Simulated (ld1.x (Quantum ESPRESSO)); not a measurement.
# Building the RRKJ potential for molybdenum (Mo) (LDA (PZ), scalar-relativistic).

- Element: molybdenum
- Generator: ld1.x (Quantum ESPRESSO) 7.5
- Type: norm-conserving RRKJ (Kleinman–Bylander form)
- Functional: LDA (PZ)
- Relativity: scalar-relativistic
- Frozen core: [Ar] 3d10
- Valence charge: 14
- Reference configuration: 4s2 4p6 4d5 5s1 5p0
- Partial waves: 4s (bound): rc 1.80 bohr; 4p (bound): rc 1.70 bohr; 4d (bound): rc 1.90 bohr
- Local potential: the d channel
- Core correction: Bessel-smoothed model core inside 1.45 bohr

Occupied shells without a wave of their own: 5s. They enter only through the test configuration that unscreens the potential, and ld1.x also counts them in the model core charge.

All-electron outer shells of the reference configuration (LDA (PZ), scalar-relativistic, ld1.x):

```tsv
shell	level (eV)	outermost node (bohr)	outermost maximum (bohr)
3p	-378.90	0.17	0.38
3d	-221.32	–	0.32
4s	-64.42	0.51	0.99
4p	-38.59	0.52	1.06
5s	-4.33	1.34	2.93
4d	-3.94	0.53	1.38
5p	-1.16	1.54	4.05
```

Task: Does the generator finish with these settings?

Result: Yes, a potential is produced.

Task: Estimate the cutoffs (Ry, on a coarse ladder) from which the occupation-weighted sum of valence levels, in a spherical-Bessel basis at the reference potential, stays within 10 and 1 mRy of its value at 400 Ry.

Result: 45 Ry and 70 Ry.

Task: What does a ghost test show?

Result: No extra level below or beside the all-electron valence levels (s, p, d, f tested).

Task: Tests: 4s2 4p6 4d5 5s0 5p0; 4s2 4p6 4d4 5s0 5p0; 4s2 4p6 4d3 5s0 5p0; 4s2 4p6 4d2 5s0 5p0; 4s2 4p5 4d5 5s1 5p0; 4s2 4p6 4d4 5s1 5p0; 4s2 4p6 4d6 5s0 5p0. Which has the largest error in its energy relative to the reference configuration, and how large is it?

Result: 4s2 4p6 4d2 5s0 5p0, with -1972 meV (all-electron minus pseudo) on +89.55 eV.

ld1.x takes every shell without a wave as core, so the model core holds the 5s electrons as well and exchange and correlation see them twice. This cancels in the reference configuration, but the file is broken for other ones, and its errors say nothing about a proper core correction.

The run behind this took 2.6 s of wall time on one thread (processor not recorded).
